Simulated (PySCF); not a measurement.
# CH12GeSi3

The system: CH12GeSi3, a small molecule; neutral, singlet. The structure, one conformer, was relaxed in the gas phase by PBE0-D3(BJ)/def2-SVP. No frequency run checks that it is a minimum.

SMILES: [CH3][Ge]([SiH3])([SiH3])[SiH3]

```xyz
17

Ge   -0.099    0.114    0.009
Si    1.601    0.671   -1.566
Si    0.927   -0.299    2.121
Si   -1.181   -1.887   -0.707
C    -1.405    1.581    0.160
H     2.586   -0.449   -1.676
H     2.327    1.907   -1.135
H     1.008    0.920   -2.918
H     1.673    0.909    2.594
H    -0.110   -0.645    3.145
H     1.887   -1.440    2.011
H    -1.888   -1.663   -2.007
H    -0.173   -2.976   -0.892
H    -2.187   -2.334    0.307
H    -1.885    1.762   -0.812
H    -0.904    2.503    0.487
H    -2.181    1.321    0.895
```
Atom numbers follow the order of the file, from 1.

Shieldings: GIAO PBE0/pcSseg-1. Shifts are against computed references at the same level: C TMS (σ 184.4 ppm), H TMS (σ 31.27 ppm), Si TMS (σ 352.0 ppm). Core levels by delta-SCF with SCAN, pcX-2 on the ionised atom and pcseg-1 elsewhere, spin-free X2C (2p3/2 is the spin-free 2p value less a third of a first-order spin-orbit splitting); from the vacuum level, for chosen atoms.

Problem. Give the NMR and core-level values of the distinct atoms.

Solution. 
```tsv
atoms	bonded to	σ (ppm)	δ (ppm)	core level (eV)
Ge1	1 C + 3 Si	1641.2	-	-
Si2 Si4	1 Ge + 3 H	446.9	-94.9	2p3/2 106.27
Si3	1 Ge + 3 H	446.9	-94.9	2p3/2 106.29
C5	1 Ge + 3 H	189.9	-5.5	1s 290.13
H6 H7 H8	1 Si	27.56	3.70	-
H9 H10 H11	1 Si	27.57	3.70	-
H12 H13 H14	1 Si	27.57	3.70	-
H15 H16 H17	1 C	30.84	0.43	-
```

Values are those of this one static structure, with the three H of a rotating XH3 group averaged; atoms that internal rotation interchanges would show their mean in an NMR spectrum.

Problem. By CAM-B3LYP/def2-SVPD (TDDFT singlets, Tamm-Dancoff triplets, ionisation by delta-SCF), where does absorption start, and what does vertical ionisation take?

Solution. The lowest singlet lies at 6.58 eV (f 0.050), the lowest triplet at 5.89 eV; vertical ionisation takes 9.41 eV.

Shieldings and excitations lack spin-orbit coupling, which matters at and next to atoms heavier than Zn.

Cost: 3 timed runs behind this (inputs of 17 atoms) took 29 s to 2.1 min of wall time each, on one thread of Intel Xeon 6975P-C. Of these: PBE0/pcSseg-1 NMR shielding, 32 s; TDDFT CAM-B3LYP/def2-SVPD, 2.1 min. Each time covers all that its run computed. The hosts were shared, so the times are rough.
